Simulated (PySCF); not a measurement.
# Heteronuclear NMR

Bonds (- single, = double, # triple, : aromatic): Se1-Se2 2.332 Å, Se2-Se3 2.330 Å, Se3-Se4 2.328 Å, Se4-Se5 2.332 Å, Se5-Se6 2.332 Å, Se6-Se7 2.332 Å, Se7-Se8 2.332 Å, Se8-Se1 2.330 Å.

- PBE0-D3(BJ)/def2-SVP geometry
- shieldings: GIAO PBE0/pcSseg-1
- program: PySCF 2.14
- single conformer, non-relativistic Hamiltonian, one averaged value for each set of equivalent atoms, gas phase

Predict the 77Se NMR data.

## Answers


| atoms | environment | σ (ppm) | δ (ppm) |
| --- | --- | --- | --- |
| Se1/Se2/Se3/Se4/Se5/Se6/Se7/Se8 | selenium bonded to 2 Se, in a 8-membered ring | 1156.4 | 564 |

Shieldings were converted by a linear fit to measured shifts: 77Se (scatter 50.9 ppm rms vs Me2Se, solution or neat liquid). A few per cent of atoms miss by over 2 rms, more outside the fitted compound classes.

On a 500 MHz spectrometer 77Se resonates near 95.4 MHz, so 1 ppm is 95.4 Hz.

Relativistic effects, spin–orbit coupling among them, are left out; they matter for Se and for the light atoms bonded to it.

Timing: the PBE0/pcSseg-1 NMR shielding run behind this (8 atoms in its input) took 3.5 min of wall time on one thread (processor not recorded).
